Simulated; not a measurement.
Reactions of B2F4, SMILES `FB(F)B(F)F`.

Computed with an electronic-structure code on PBE0-D4/def2-TZVP structures; ΔE is electronic, products minus reactants. CBS: MP2 limit from def2 TZ/QZ plus the TZ coupled-cluster correction, frozen cores. This one scheme is used for every species. Functionals use def2-TZVPP. Elements past krypton have def2 core potentials. For I, Sb outer-core shells are correlated without core-valence functions, which leaves a few kJ/mol of doubt a bond. One conformer a species, not always the lowest.

| reaction | B2PLYP (kcal/mol) |
| --- | --- |
| `FB(F)B(F)F` + `C#CN[SiH3]` → `FB(F)N[SiH3]` + `C#CB(F)F` | -55.7 |
| `FB(F)B(F)F` + `CNC(O)F` → `OC(F)B(F)F` + `CNB(F)F` | -35.1 |
| `FB(F)B(F)F` + `[CH3][SbH2]` → `FB(F)[CH2][SbH2]` + `FBF` | -14.0 |
| `FB(F)B(F)F` + H₂O → `OB(F)F` + `FBF` | -39.7 |
| `FB(F)B(F)F` + HI → `FB(F)I` + `FBF` | -18.8 |
| `FB(F)B(F)F` + `C=CC` → `C=CCB(F)F` + `FBF` | -9.0 |

Give the CCSD(T)/CBS values in the same order. (An estimate is asked.)

Computed: -56.7, -34.2, -14.7, -37.9, -19.1, -9.6 kcal/mol.

Largest T1 diagnostic: 0.014, for `FB(F)B(F)F`.

Wall times of runs on species here: PBE0-D4/def2-TZVP vibrational analysis (15 runs), 0.8 s to 2.9 min each. They ran on 2 to 4 threads of various AMD EPYC, Arm Neoverse and Intel Xeon processors (where recorded). Some shared hosts; development build.
